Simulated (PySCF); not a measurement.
# Computed structure and properties of [Yb(CO)]3+

System: [Yb(CO)]3+ (singlet in the valence; each metal's 4f electrons, 13 of them, lie in its core potential, out of spins and levels); start: template (C∞v). Method: PySCF 2.14.0, RKS PBE0, Yb lcecp-1-SVP with ECP59, C def2-SVP, O def2-SVP; non-relativistic Hamiltonian with scalar-relativistic core potentials where named; density fitting; no spin-orbit coupling.

Input of the relaxation:

```python
mol = gto.M(atom='''
Yb     0.00000     0.00000    -0.41218
C      0.00000     0.00000     1.90392
O      0.00000     0.00000     3.05392''',
    basis={'Yb': 'lcecp-1-SVP', 'C': 'def2-SVP', 'O': 'def2-SVP'},
    ecp={'Yb': 'lcecp-1-SVP'},
    charge=3, spin=0)
mf = dft.RKS(mol, xc='PBE0')
mf.grids.atom_grid = (50, 194)  # f atoms: unpruned, at least (60, 302)
mf = mf.density_fit()  # fitting sets: Yb AutoAux, C def2-universal-JKFIT, O def2-universal-JKFIT
mf.conv_tol = 1e-08; mf.max_cycle = 55
mf.kernel(dm0)  # dm0: converged density of the start geometry
# quasi-Newton relaxation in Cartesian coordinates to a largest gradient under 0.00045 Eh/bohr, steps kept in the point group
```

Run from Python with OMP_NUM_THREADS=2; the lines above give its settings. Where DIIS fails, smearing, a level shift and second-order steps follow.
It took 8.5 s on 2 threads of Arm Neoverse V1 (shared host), from the converged density of the start.

Course of the relaxation:

| step | energy above end (eV) | largest force component within the symmetry (eV/Å) |
| --- | --- | --- |
| 0 | 0.2402 | 6.668 |
| 1 | 0.0999 | 2.611 |
| 2 | 0.0562 | 1.410 |
| 3 | 0.0218 | 0.681 |
| 4 | 0.0011 | 0.126 |
| 5 | 0.0000 | 0.016 |
| 6 | 0.0000 | 0.001 |

Relaxed geometry (C∞v):

```xyz
3

Yb    0.0000    0.0000   -0.5185
C     0.0000    0.0000    1.9768
O     0.0000    0.0000    3.0874
```

```tsv
contact	Å
Yb1–C2 (CO)	2.495
```

On the finer grid (75, 302):

```json
{"HOMO": "-29.27 eV", "LUMO": "-21.60 eV", "Dipole about the centre of mass": "1.05 D", "Set of Mulliken populations of Yb1 outside the core potential": "s 2.11, p 6.05, d 0.21, f 0.01", "D3(BJ) dispersion energy (not in the energies)": "-0.061 eV"}
```

```
atom  Mulliken (e)  Löwdin (e)  spin (e)
 Yb1          2.62        2.44      0.00
  C2          0.07        0.15      0.00
  O3          0.31        0.40      0.00
```

The 4f levels lie in the core potential and are missing. Their spin isn't counted.

On the grid (50, 194), as all that follows. Harmonic modes: a minimum; lowest 271 cm⁻¹ (negative: unstable), highest 2418 cm⁻¹, zero-point energy 0.201 eV.

Taking off one CO (charge 0, singlet; the rest: singlet) in vacuum, both parts rigid, costs 3.20 eV; the small basis without counterpoise inflates it. Parting with an electron moved from the ligand to the metal can be far cheaper, even downhill.

Rigid scan of CO along the line from its metal:

(distance to C2 (Å), energy (eV)): (2.20, 0.455), (2.30, 0.177), (2.40, 0.039), (2.50, 0.000), (2.60, 0.030), (2.70, 0.108), (2.90, 0.343)

One start shape was tried, so this needn't be the lowest isomer.

An lcecp potential fixes the number of 4f electrons, so in runs with it no electron can move into or out of that shell.
